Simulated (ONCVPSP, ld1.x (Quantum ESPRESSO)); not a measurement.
Hardness and transferability of assorted potentials

Generated with ld1.x 7.5 (TM, RRKJ, ultrasoft, PAW), atompaw 4.2 or ONCVPSP 4.0.1. The cutoff is in Ry: for ld1.x and atompaw files where the sum of valence levels is converged to 10 mRy in a Bessel basis, for ONCV files where the hardest occupied wave has 1 mHa per electron of residual kinetic energy. The error is the largest all-electron minus pseudo excitation energy over each file’s own test configurations (ionisations up to +4, promotions, holes and added fractions of an electron), all of which were solved. The labels leave out finer settings (local radius, basis sizes, second energies), which also bear on the numbers. Spin-polarised tests are not counted. The rows are a selection from randomly drawn settings: files with unsolved tests, undetermined cutoffs or missed reference levels are left out.

A true bound ghost makes a file unfit for plane-wave use even where its test errors are small: the radial tests pick states by their node count and pass the ghost by.

| element | potential | cutoff (Ry) | largest error (meV) | bound ghosts |
| --- | --- | --- | --- | --- |
| S | ONCV, PBEsol, scalar-relativistic, rc 0.92/0.86/0.96 (spd), local smoothed, core correction no, reference 2s2 2p6 3s2 3p3, qcut 16.2/15.2/11.4, projectors 2/2/1 | 201 | +980 | none |
| Tc | RRKJ, LDA (PZ), scalar-relativistic, rc 1.15/1.35/1.40 (spd), local d, core correction yes, reference 4s2 4p6 4d5 5s0 5p0 | 120 | -136 | none |
| Sb | ONCV, PBE, fully relativistic, rc 1.70/2.20/1.05 (spd), local smoothed, core correction yes, reference 4d10 5s1.5 5p3.5, qcut 3.6/3.5/10.7, projectors 3/2/2 | 124 | +1.8 | s, d5/2 |
| W | ONCV, PBE, scalar-relativistic, rc 1.65/1.95/2.65 (spd), local smoothed, core correction yes, reference 5s2 5p6 5d4 6s0.5, qcut 7.5/7.7/6.6, projectors 2/1/1 | 42 | -256 | none |

Question: Fill in the row for F: ONCV, PBE, fully relativistic, rc 0.55/0.95/0.90 (spd), local smoothed, core correction yes, reference 2s2 2p4, qcut 10.1/13.8/11.1, projectors 1/2/2.

Answer: cutoff 153 Ry, largest error +96 meV, bound ghosts: none.

Question: Fill in the row for I: TM, PBE, scalar-relativistic, rc 1.75/1.95/1.20 (spd), local s, core correction yes, reference 4d10 5s2 5p5.

Answer: cutoff 120 Ry, largest error -583 meV, bound ghosts: none.

Question: Fill in the row for Np: ONCV, LDA (Perdew-Zunger), scalar-relativistic, rc 2.15/2.70/3.70/1.35 (spdf), local smoothed, core correction no, reference 5f3 6s2 6p6 6d2 7s2, qcut 5.7/5.9/4.7/14.2, projectors 2/2/2/2.

Answer: cutoff 127 Ry, largest error -70 meV, bound ghosts: s, p, d.

Run times: 7 timed runs behind this needed 2.3 to 5.5 s of wall time each (median 2.8 s), on one thread (processor not recorded).
